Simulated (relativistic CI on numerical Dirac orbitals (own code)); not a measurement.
Calculated levels, Th64+

Method of calculation: Dirac-Coulomb-Breit CI, separate exchange-only KLI orbitals for each configuration, QED by a radiative potential, unscaled Slater integrals (own radial code, finite nucleus).

CI space (outside the closed core [Ne]): 3s2 3p6 3d8, 3s2 3p5 3d9, 3s2 3p4 3d10, 3s 3p6 3d9, 3p6 3d10, 3s 3p5 3d10, 3s2 3p6 3d7 4s, 3s2 3p6 3d7 4p, 3s2 3p4 3d9 4s, 3s2 3p6 3d7 4d, 3s2 3p4 3d9 4p, 3s2 3p5 3d8 4s, 3s2 3p6 3d7 4f, 3s2 3p4 3d9 4d, 3s2 3p5 3d8 4p, 3s 3p5 3d9 4s. Levels of other configurations are missing.

The lowest level is 3s2 3p6 3d8 3F_4, with 84 % of that term; Hund's rules for 3s2 3p6 3d8 give 3F with J = 4, in agreement.

```csv
No.,Configuration,Term,J,E (eV),%,Next component (%),Landé g
1,3s2 3p6 3d8,3F,4,0.00,84,16 1G,1.192
2,3s2 3p6 3d8,1D,2,11.90,49,43 3P,1.172
3,3s2 3p6 3d8,1S,0,38.85,54,46 3P,
4,3s2 3p6 3d8,3F,3,169.64,100,,1.065
5,3s2 3p6 3d8,3P,2,182.20,51,28 3F,1.143
6,3s2 3p6 3d8,1G,4,188.06,84,16 3F,1.022
7,3s2 3p6 3d8,3P,1,189.53,100,,1.484
8,3s2 3p6 3d8,3F,2,348.49,64,31 1D,0.798
9,3s2 3p6 3d8,3P,0,380.32,54,46 1S,
10,3s2 3p5 3d9,3F°,4,643.71,100,,1.232
11,3s2 3p5 3d9,1D°,2,656.70,50,39 3P°,1.175
12,3s2 3p5 3d9,3D°,3,677.50,75,20 1F°,1.237
13,3s2 3p5 3d9,1P°,1,691.87,56,35 3P°,1.113
14,3s2 3p5 3d9,3D°,2,832.86,54,18 3F°,1.062
15,3s2 3p5 3d9,3P°,0,843.35,100,,
16,3s2 3p5 3d9,3P°,1,844.79,49,43 3D°,1.013
17,3s2 3p5 3d9,3F°,3,844.95,55,42 1F°,1.035
18,3s2 3p4 3d10,3P,2,1330.37,67,32 1D,1.318
19,3s2 3p4 3d10,1S,0,1358.09,65,35 3P,
20,3s2 3p5 3d9,3P°,2,1504.16,48,36 3D°,1.276
21,3s2 3p5 3d9,3F°,3,1512.47,40,37 1F°,1.089
22,3s2 3p5 3d9,3F°,2,1653.87,74,20 1D°,0.747
23,3s2 3p5 3d9,3D°,1,1696.66,49,35 1P°,0.821
24,3s 3p6 3d9,3D,3,1826.29,100,,1.315
25,3s 3p6 3d9,1D,2,1841.20,52,47 3D,1.065
26,3s 3p6 3d9,3D,1,2000.16,100,,0.482
27,3s 3p6 3d9,3D,2,2007.39,53,44 1D,1.074
28,3s2 3p4 3d10,3P,1,2164.13,100,,1.484
29,3s2 3p4 3d10,1D,2,2183.03,66,31 3P,1.134
30,3s 3p5 3d10,3P°,2,2471.99,100,,1.480
31,3s 3p5 3d10,1P°,1,2518.74,63,37 3P°,1.169
32,3d7(4F) 4s,5F,5,2679.14,54,39 3G,1.279
33,3d7(4F) 4s,3F,4,2683.85,43,22 1G,1.118
34,3d7(2P) 4s,3P,2,2698.05,51,18 3D,1.398
35,3d7(2P) 4s,1P,1,2699.89,32,31 3P,0.991
36,3d7(2D) 4s,3D,3,2707.65,53,22 5P,1.333
37,3d7(2D) 4s,1D,2,2710.48,31,22 3D,1.063
38,3d7(2G) 4p,3F°,4,2813.95,34,28 5D°,1.254
39,3d7(4F) 4p,3G°,5,2816.21,37,17 3H°,1.145
40,3d7(2P) 4p,3P°,1,2832.08,30,22 3D°,1.330
41,3d7(2P) 4p,3D°,2,2832.98,29,23 3F°,1.060
42,3d7(2D) 4p,3P°,2,2841.92,28,27 3D°,1.289
43,3d7(2D) 4p,3F°,3,2843.27,27,23 3D°,1.108
44,3d7(4F) 4s,5F,4,2850.57,72,11 3F,1.265
45,3d7(4F) 4s,3F,3,2853.62,46,34 5F,1.065
```

Energies count from the lowest computed level; ° marks odd parity. Percentages are summed over parent terms; the parents shown are those of the largest component, closed shells are left out there.

The mean weight of the leading LS term, summed over parents, in these 45 levels is 61 %, and that of the leading jj configuration (from the same eigenvectors) 99 %, so jj coupling describes them better and the LS labels are nominal.

At this charge energies of transitions that change n are usually good to better than 1 %, and those within a shell (Δn = 0) to a few per cent.

LS names give the leading component of a level, which can be under half, so a name can repeat, a term be missing and a line seem to break the LS rules.

Timing: the run behind this took 1.6 s on one thread (processor not recorded).
